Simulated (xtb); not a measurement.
xtb input:

```bash
xtb mol.xyz --gfn 2 --sp --chrg 1 --uhf 1
```
mol.xyz:
```
1

Ni     0.00000000     0.00000000     0.00000000
```

Q: Which total energy does the run end on?

A: -4.13567 Eh (GFN2-xTB).
